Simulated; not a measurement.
PBE-D3(BJ) against CCSD(T) for [H3OSi]+, multiplicity 1. Each level is taken at its own relaxed geometries (where no basis is named, def2-TZVP; correlated levels with the program's default frozen cores; DFT functionals carry a dispersion term only where D3 is named; B3LYP without a tag has the VWN-RPA local term).

The structure compared is the lowest at CCSD(T) among those that both levels reach and that pass the checks made (modes over 15 cm⁻¹, clear bonding, no singlet with degenerate open orbitals and, where defined, T1 under 0.022 for singlets or 0.03 for open shells and <S²> within 0.1 of the pure value). Its geometry at PBE-D3(BJ):

```xyz
5

O      0.9665    -0.5320    -0.1224
Si    -0.4992     0.0508     0.0367
H      1.8071    -0.0327    -0.1150
H     -0.7295     1.5038     0.2229
H     -1.5449    -0.9898    -0.0222
```
Charge +1, spin multiplicity 1.

```
quantity                               BLYP/6-31G*  B3LYP/6-31G*  HF/STO-3G  PBE-D3(BJ)  PBE0-D3(BJ)    MP2     CCSD(T)
-------------------------------------  -----------  ------------  ---------  ----------  -----------  -----  ----------
mean O–H bond (Å)                            0.986         0.975      0.983       0.978        0.966  0.971  (withheld)
mean O–Si bond (Å)                           1.605         1.587      1.584       1.585        1.566  1.572  (withheld)
mean Si–H bond (Å)                           1.480         1.469      1.432       1.480        1.468  1.458  (withheld)
highest mode (cm⁻¹)                           3587          3732       4302        3672         3829   3778  (withheld)
harmonic zero-point energy (kcal/mol)        18.28         18.88      22.20       18.20        18.83  19.10  (withheld)
```

Question: Estimate the withheld CCSD(T) values from the levels shown.

Answer: 
- mean O–H bond (Å), CCSD(T): 0.970
- mean O–Si bond (Å), CCSD(T): 1.572
- mean Si–H bond (Å), CCSD(T): 1.463
- highest mode (cm⁻¹), CCSD(T): 3789
- harmonic zero-point energy (kcal/mol), CCSD(T): 18.93

PBE-D3(BJ) − CCSD(T): mean O–H bond (Å) +0.008; mean O–Si bond (Å) +0.014; mean Si–H bond (Å) +0.017; highest mode (cm⁻¹) -118; harmonic zero-point energy (kcal/mol) -0.73.

The ab initio and DFT runs are restricted. CCSD(T) started from a stationary point reached with frozen-core MP2/def2-TZVP. Only some starts were tried; other isomers or loose complexes may lie lower. Modes are matched by rank, not by symmetry. 

CCSD(T) is a level with limits of its own, so these are differences from it and not errors. Differences are taken before rounding.
Bonds are judged by distance (1.2 times the sum of covalent radii, 1.32 for bridging hydrogen, 1.5 where pieces are held stiffly; atoms across a flat four-ring of two O, N, S or halogen bridges, and doubly bridged s-block atoms, are not joined).
